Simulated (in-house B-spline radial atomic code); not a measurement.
Whole-atom quantities along the 17-electron series, configuration [Ne] 3s2 3p5. Breit and QED terms are first order and not part of the total energy; the density at the nucleus is averaged over the nuclear charge. Computed with an all-electron radial atomic-structure program (B-spline basis): Dirac-Hartree-Fock, average of the configuration, finite nuclei.

```json
{"ion": "Os59+", "Z": "76", "E/Z² (Eh)": "-2.3421", "Σ<r²> (bohr²)": "0.30234", "n(0)/Z³ (bohr⁻³)": "3.4829", "Lamb diamagnetic shielding (ppm)": "7135.81", "repulsion over attraction": "0.041397", "Breit energy (eV)": "431.13", "self-energy (eV)": "420.4", "vacuum polarisation (eV)": "-78.266", "Dirac less non-relativistic energy (Eh)": "-940.35"}
{"ion": "Ir60+", "Z": "77", "E/Z² (Eh)": "?", "Σ<r²> (bohr²)": "?", "n(0)/Z³ (bohr⁻³)": "?", "Lamb diamagnetic shielding (ppm)": "?", "repulsion over attraction": "?", "Breit energy (eV)": "?", "self-energy (eV)": "?", "vacuum polarisation (eV)": "?", "Dirac less non-relativistic energy (Eh)": "?"}
{"ion": "Pt61+", "Z": "78", "E/Z² (Eh)": "-2.3581", "Σ<r²> (bohr²)": "0.28324", "n(0)/Z³ (bohr⁻³)": "3.7787", "Lamb diamagnetic shielding (ppm)": "7404.55", "repulsion over attraction": "0.040198", "Breit energy (eV)": "470.1", "self-energy (eV)": "465.01", "vacuum polarisation (eV)": "-89.15", "Dirac less non-relativistic energy (Eh)": "-1056.71"}
{"ion": "Au62+", "Z": "79", "E/Z² (Eh)": "-2.3662", "Σ<r²> (bohr²)": "0.27429", "n(0)/Z³ (bohr⁻³)": "3.9383", "Lamb diamagnetic shielding (ppm)": "7542.02", "repulsion over attraction": "0.039617", "Breit energy (eV)": "490.54", "self-energy (eV)": "488.78", "vacuum polarisation (eV)": "-95.103", "Dirac less non-relativistic energy (Eh)": "-1119.19"}
{"ion": "Hg63+", "Z": "80", "E/Z² (Eh)": "-2.3744", "Σ<r²> (bohr²)": "0.26572", "n(0)/Z³ (bohr⁻³)": "4.1012", "Lamb diamagnetic shielding (ppm)": "7681.62", "repulsion over attraction": "0.039047", "Breit energy (eV)": "511.64", "self-energy (eV)": "513.61", "vacuum polarisation (eV)": "-101.42", "Dirac less non-relativistic energy (Eh)": "-1184.66"}
{"ion": "Tl64+", "Z": "81", "E/Z² (Eh)": "?", "Σ<r²> (bohr²)": "?", "n(0)/Z³ (bohr⁻³)": "?", "Lamb diamagnetic shielding (ppm)": "?", "repulsion over attraction": "?", "Breit energy (eV)": "?", "self-energy (eV)": "?", "vacuum polarisation (eV)": "?", "Dirac less non-relativistic energy (Eh)": "?"}
{"ion": "Pb65+", "Z": "82", "E/Z² (Eh)": "-2.3911", "Σ<r²> (bohr²)": "0.24959", "n(0)/Z³ (bohr⁻³)": "4.4605", "Lamb diamagnetic shielding (ppm)": "7967.76", "repulsion over attraction": "0.037942", "Breit energy (eV)": "555.91", "self-energy (eV)": "566.56", "vacuum polarisation (eV)": "-115.25", "Dirac less non-relativistic energy (Eh)": "-1325.19"}
{"ion": "Bi66+", "Z": "83", "E/Z² (Eh)": "-2.3996", "Σ<r²> (bohr²)": "0.242", "n(0)/Z³ (bohr⁻³)": "4.6546", "Lamb diamagnetic shielding (ppm)": "8114.46", "repulsion over attraction": "0.037404", "Breit energy (eV)": "579.11", "self-energy (eV)": "594.79", "vacuum polarisation (eV)": "-122.83", "Dirac less non-relativistic energy (Eh)": "-1400.5"}
{"ion": "Po67+", "Z": "84", "E/Z² (Eh)": "-2.4081", "Σ<r²> (bohr²)": "0.23471", "n(0)/Z³ (bohr⁻³)": "4.8509", "Lamb diamagnetic shielding (ppm)": "8263.66", "repulsion over attraction": "0.036877", "Breit energy (eV)": "603.05", "self-energy (eV)": "624.24", "vacuum polarisation (eV)": "-130.85", "Dirac less non-relativistic energy (Eh)": "-1479.32"}
{"ion": "At68+", "Z": "85", "E/Z² (Eh)": "?", "Σ<r²> (bohr²)": "?", "n(0)/Z³ (bohr⁻³)": "?", "Lamb diamagnetic shielding (ppm)": "?", "repulsion over attraction": "?", "Breit energy (eV)": "?", "self-energy (eV)": "?", "vacuum polarisation (eV)": "?", "Dirac less non-relativistic energy (Eh)": "?"}
{"ion": "Rn69+", "Z": "86", "E/Z² (Eh)": "-2.4256", "Σ<r²> (bohr²)": "0.22096", "n(0)/Z³ (bohr⁻³)": "5.2551", "Lamb diamagnetic shielding (ppm)": "8569.99", "repulsion over attraction": "0.035851", "Breit energy (eV)": "653.2", "self-energy (eV)": "687", "vacuum polarisation (eV)": "-148.4", "Dirac less non-relativistic energy (Eh)": "-1648.05"}
{"ion": "Fr70+", "Z": "87", "E/Z² (Eh)": "-2.4345", "Σ<r²> (bohr²)": "0.21447", "n(0)/Z³ (bohr⁻³)": "5.5016", "Lamb diamagnetic shielding (ppm)": "8727.67", "repulsion over attraction": "0.035351", "Breit energy (eV)": "679.49", "self-energy (eV)": "720.45", "vacuum polarisation (eV)": "-158.06", "Dirac less non-relativistic energy (Eh)": "-1738.48"}
{"ion": "Ra71+", "Z": "88", "E/Z² (Eh)": "-2.4435", "Σ<r²> (bohr²)": "0.20823", "n(0)/Z³ (bohr⁻³)": "5.7515", "Lamb diamagnetic shielding (ppm)": "8888.3", "repulsion over attraction": "0.034859", "Breit energy (eV)": "706.6", "self-energy (eV)": "755.37", "vacuum polarisation (eV)": "-168.31", "Dirac less non-relativistic energy (Eh)": "-1833.02"}
{"ion": "Ac72+", "Z": "89", "E/Z² (Eh)": "-2.4527", "Σ<r²> (bohr²)": "0.20221", "n(0)/Z³ (bohr⁻³)": "6.0587", "Lamb diamagnetic shielding (ppm)": "9052.5", "repulsion over attraction": "0.034373", "Breit energy (eV)": "734.58", "self-energy (eV)": "791.85", "vacuum polarisation (eV)": "-179.31", "Dirac less non-relativistic energy (Eh)": "-1932.17"}
```

Task: Fill in the row of Ir60+.

Result: E/Z² (Eh): -2.35; Σ<r²> (bohr²): 0.29258; n(0)/Z³ (bohr⁻³): 3.6311; Lamb diamagnetic shielding (ppm): 7269.2; repulsion over attraction: 0.040791; Breit energy (eV): 450.3; self-energy (eV): 442.22; vacuum polarisation (eV): -83.55; Dirac less non-relativistic energy (Eh): -997.15.

Task: Fill in the row of Tl64+.

Result: E/Z² (Eh): -2.3827; Σ<r²> (bohr²): 0.25749; n(0)/Z³ (bohr⁻³): 4.2783; Lamb diamagnetic shielding (ppm): 7823.53; repulsion over attraction: 0.038489; Breit energy (eV): 533.43; self-energy (eV): 539.52; vacuum polarisation (eV): -108.13; Dirac less non-relativistic energy (Eh): -1253.3.

Task: Fill in the row of At68+.

Result: E/Z² (Eh): -2.4168; Σ<r²> (bohr²): 0.2277; n(0)/Z³ (bohr⁻³): 5.0857; Lamb diamagnetic shielding (ppm): 8415.74; repulsion over attraction: 0.036358; Breit energy (eV): 627.76; self-energy (eV): 654.97; vacuum polarisation (eV): -139.44; Dirac less non-relativistic energy (Eh): -1561.97.

Task: With what power of Z does the column «Breit energy (eV)» change over this range?

Result: A fit of the logarithm of its size against log Z from Z = 76 to 89 has slope 3.37.

Timing: 28 timed runs behind this took 0.03 to 0.76 s of wall time each (median 0.16 s), on one thread (processor not recorded).
